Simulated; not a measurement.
The numbers below are computed, except where a source is named.
Ionisation of the nobelium ion No19+, [Hg] 5f3, to [Hg] 5f2 as the strength of local exchange is varied. Level of theory: Dirac Kohn-Sham, Slater X-alpha exchange (alpha = 2/3 is LDA exchange), no correlation, spin-unpolarised, spherical densities, finite nucleus; open shells fill j = l - 1/2 first; Fermi nuclear charge, rms radius 5.9 fm (estimated from 0.836 A^(1/3) + 0.57 fm) (a radial shooting solver on a logarithmic mesh with Libxc functionals).

| alpha | E(No19+) (hartree) | exchange (hartree) | IE (eV) | -e of the level emptied (eV) | <r> of it (bohr) |
|---|---|---|---|---|---|
| 0.616 | -36573.8550 | -496.2046 | 398.33 | 383.90 (5f5/2) | 0.7698 |
| 0.667 | -36614.9581 | -537.8422 | 401.42 | 386.95 (5f5/2) | 0.7666 |
| 0.694 | -36636.7358 | -559.9201 | 403.06 | 388.56 (5f5/2) | 0.7649 |
| 0.782 | -36707.7976 | -632.0430 | 408.43 | 393.87 (5f5/2) | 0.7595 |
| 0.903 | -36805.7141 | -731.6257 | 415.90 | 401.25 (5f5/2) | 0.7522 |

NIST Atomic Spectra Database: 422 +/- 21 eV (theoretical). The central value is not met in this range of alpha. Spin polarisation and multiplet splitting are left out, so open shells lie too high by an amount that depends on their filling.

Beside tabulated values, note that spin-unpolarised runs miss the spin-polarisation part of the exchange energy of open shells.

Time and hardware: 10 timed runs behind this needed 0.22 to 0.23 s of wall time each (median 0.22 s), on one thread (processor not recorded).
